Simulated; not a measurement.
Nudged elastic band run: CH₇BClNOSSi

input.yaml

```yaml
crystal:
  periodic: [false, false, false]
  atoms:
    - { symbol: C, position_ang: [-2.604375, 1.624316, 0.472371] }
    - { symbol: O, position_ang: [-1.331609, 1.333859, 1.020385] }
    - { symbol: B, position_ang: [-0.508421, 0.394188, 0.52681] }
    - { symbol: S, position_ang: [1.082282, 0.153054, 1.40755] }
    - { symbol: Si, position_ang: [1.987692, -1.38486, 0.203481] }
    - { symbol: "N", position_ang: [2.166022, -0.82427, -1.407333] }
    - { symbol: Cl, position_ang: [0.878006, -3.149851, 0.094189] }
    - { symbol: H, position_ang: [-3.376699, 1.451712, 1.238792] }
    - { symbol: H, position_ang: [-2.822122, 0.997025, -0.408119] }
    - { symbol: H, position_ang: [-2.637699, 2.685559, 0.178307] }
    - { symbol: H, position_ang: [-0.801052, -0.260809, -0.443187] }
    - { symbol: H, position_ang: [3.223611, -1.746742, 0.943133] }
    - { symbol: H, position_ang: [2.348393, -1.447601, -2.186857] }
    - { symbol: H, position_ang: [2.382972, 0.145221, -1.610622] }
basis:
  gaussian: { orbitals: def2-SVP }
hamiltonian:
  xc: b3lyp
neb:
  order_check: false
  images: 5
  f_tol: 0.05
  max_iterations: 28
  initial_path: idpp
  final_atoms:
    - { symbol: C, position_ang: [-2.05770535, 1.12146209, -0.20972793] }
    - { symbol: O, position_ang: [-0.82358506, 0.53200245, 0.16947525] }
    - { symbol: B, position_ang: [-0.33233169, 0.59274635, 1.4268867] }
    - { symbol: S, position_ang: [1.20344997, -0.26082772, 1.89356044] }
    - { symbol: Si, position_ang: [1.71108442, -1.3569757, 0.09523524] }
    - { symbol: "N", position_ang: [1.7511514, -0.32900462, -1.27810966] }
    - { symbol: Cl, position_ang: [0.39554618, -2.98332696, -0.08947161] }
    - { symbol: H, position_ang: [-1.88363072, 1.81982411, -1.04344707] }
    - { symbol: H, position_ang: [-2.51843935, 1.6677286, 0.62899187] }
    - { symbol: H, position_ang: [-2.74635764, 0.33244832, -0.54994683] }
    - { symbol: H, position_ang: [-0.89376913, 1.22371603, 2.29091497] }
    - { symbol: H, position_ang: [3.05785072, -1.93493022, 0.3075587] }
    - { symbol: H, position_ang: [2.21330365, -0.65544975, -2.12284635] }
    - { symbol: H, position_ang: [0.9104336, 0.20138802, -1.49017373] }
```

Command:

```bash
$ dft run input.yaml --threads 2 --pin off --max-ram 3072MiB --backend cpu --events-out ev --progress --plain --runs-dir out
```

Output, in part (warnings, iteration lines, the closing report on the highest movable image, with atoms numbered from 0):

```
NEB end point (image 0): max|allowed force component| = 8.591e-3 eV/Å (the criterion of neb.relax_end_points is 1.000e-2)
NEB end point (image 6): max|allowed force component| = 1.187e-2 eV/Å (the criterion of neb.relax_end_points is 1.000e-2)
NEB iter   1: max|band force component| = 1.114e0 eV/Å  barrier→ = 0.4518 eV  barrier← = 0.5274 eV  Δτ_max = 0.1973 Å  (195 SCF iters)
NEB iter   2: max|band force component| = 1.041e0 eV/Å  barrier→ = 0.3569 eV  barrier← = 0.4325 eV  Δτ_max = 0.1256 Å  (148 SCF iters)
NEB iter   3: max|band force component| = 4.409e-1 eV/Å  barrier→ = 0.3076 eV  barrier← = 0.3832 eV  CI = image 3  Δτ_max = 0.1078 Å  (146 SCF iters)
NEB iter   4: max|band force component| = 2.808e-1 eV/Å  barrier→ = 0.2868 eV  barrier← = 0.3624 eV  CI = image 3  Δτ_max = 0.1132 Å  (151 SCF iters)
NEB iter   5: max|band force component| = 2.788e-1 eV/Å  barrier→ = 0.2754 eV  barrier← = 0.3509 eV  CI = image 3  Δτ_max = 0.1594 Å  (150 SCF iters)
NEB iter   6: max|band force component| = 3.371e-1 eV/Å  barrier→ = 0.2655 eV  barrier← = 0.3411 eV  CI = image 3  Δτ_max = 0.0790 Å  (147 SCF iters)
NEB iter   7: max|band force component| = 2.067e-1 eV/Å  barrier→ = 0.2643 eV  barrier← = 0.3399 eV  CI = image 3  Δτ_max = 0.0635 Å  (151 SCF iters)
NEB iter   8: max|band force component| = 1.081e-1 eV/Å  barrier→ = 0.2637 eV  barrier← = 0.3393 eV  CI = image 3  Δτ_max = 0.0287 Å  (151 SCF iters)
NEB iter   9: max|band force component| = 6.252e-2 eV/Å  barrier→ = 0.2632 eV  barrier← = 0.3387 eV  CI = image 3  Δτ_max = 0.0788 Å  (139 SCF iters)
NEB iter  10: max|band force component| = 3.524e-1 eV/Å  barrier→ = 0.2627 eV  barrier← = 0.3383 eV  CI = image 3  Δτ_max = 0.0396 Å  (150 SCF iters)
NEB iter  11: max|band force component| = 1.995e-1 eV/Å  barrier→ = 0.2624 eV  barrier← = 0.3380 eV  CI = image 3  Δτ_max = 0.0396 Å  (145 SCF iters)
NEB iter  12: max|band force component| = 7.665e-2 eV/Å  barrier→ = 0.2616 eV  barrier← = 0.3372 eV  CI = image 3  Δτ_max = 0.0238 Å  (145 SCF iters)
NEB iter  13: max|band force component| = 2.660e-2 eV/Å  barrier→ = 0.2610 eV  barrier← = 0.3366 eV  CI = image 3  Δτ_max = 0.0236 Å  (135 SCF iters)
NEB iter  14: max|band force component| = 5.763e-2 eV/Å  barrier→ = 0.2603 eV  barrier← = 0.3359 eV  CI = image 3  Δτ_max = 0.0223 Å  (30 SCF iters)
NEB iter  15: max|band force component| = 2.553e-2 eV/Å  barrier→ = 0.2594 eV  barrier← = 0.3350 eV  CI = image 3  Δτ_max = 0.0000 Å  (274 SCF iters)
Total energy: -36592.14070034 eV, -1344.7363676938 hartree
Atom 0 at    -2.285045     1.275347     0.071494 Å, force     0.004902     0.001660     0.002043 eV/Å
Atom 1 at    -1.097275     0.792423     0.683273 Å, force    -0.005878    -0.007949    -0.000140 eV/Å
Atom 2 at    -0.839372    -0.509372     0.861405 Å, force     0.012120     0.013980     0.002391 eV/Å
Atom 3 at     0.731102    -0.992421     1.742940 Å, force    -0.004910    -0.017208    -0.004107 eV/Å
Atom 4 at     2.006404    -1.175514     0.034062 Å, force    -0.022227    -0.002749     0.005968 eV/Å
Atom 5 at     2.087907     0.338574    -0.761159 Å, force    -0.006319    -0.007464    -0.015305 eV/Å
Atom 6 at     1.340647    -2.577859    -1.375491 Å, force     0.014372     0.000392     0.004047 eV/Å
Atom 7 at    -2.813145     1.928536     0.783108 Å, force     0.002215     0.000688    -0.000544 eV/Å
Atom 8 at    -2.949829     0.450537    -0.231802 Å, force     0.000010     0.000968     0.001667 eV/Å
Atom 9 at    -2.013339     1.869200    -0.814711 Å, force    -0.000240    -0.001052    -0.000839 eV/Å
Atom 10 at    -1.628688    -1.354075     0.512137 Å, force    -0.004635     0.002824     0.001243 eV/Å
Atom 11 at     3.279856    -1.729245     0.553192 Å, force     0.006023     0.004916     0.002030 eV/Å
Atom 12 at     2.387770     0.463465    -1.721574 Å, force     0.001447     0.004682     0.000532 eV/Å
Atom 13 at     1.780007     1.191205    -0.307975 Å, force     0.003121     0.006312     0.001015 eV/Å
Dipole moment:    -0.324510     0.668106    -0.295099 e Å
```

The run converged. The band force fell under the threshold earlier too, but the program's further tests of the path sent the band on. A vibrational analysis at the climbing image gives one clearly imaginary mode, 136i cm⁻¹, and a faint second one (31i cm⁻¹) that may be numerical noise or a soft torsion: probably a first-order saddle point.

Final band (atoms are numbered from 1 in the order of the input):

```json
{"image": "0", "path coordinate (Å)": "0.00", "energy (eV)": "0.000", "height of N6 over the plane of its neighbours (Å)": "-0.11"}
{"image": "1", "path coordinate (Å)": "1.41", "energy (eV)": "0.033", "height of N6 over the plane of its neighbours (Å)": "-0.14"}
{"image": "2", "path coordinate (Å)": "2.81", "energy (eV)": "0.130", "height of N6 over the plane of its neighbours (Å)": "-0.16"}
{"image": "3", "path coordinate (Å)": "4.22", "energy (eV)": "0.259", "height of N6 over the plane of its neighbours (Å)": "0.02"}
{"image": "4", "path coordinate (Å)": "5.52", "energy (eV)": "0.102", "height of N6 over the plane of its neighbours (Å)": "0.25"}
{"image": "5", "path coordinate (Å)": "6.82", "energy (eV)": "-0.052", "height of N6 over the plane of its neighbours (Å)": "0.25"}
{"image": "6", "path coordinate (Å)": "8.12", "energy (eV)": "-0.076", "height of N6 over the plane of its neighbours (Å)": "0.24"}
```

The run took 7 min on 2 threads of Arm Neoverse V2 (shared host), peak memory 0.46 GiB.
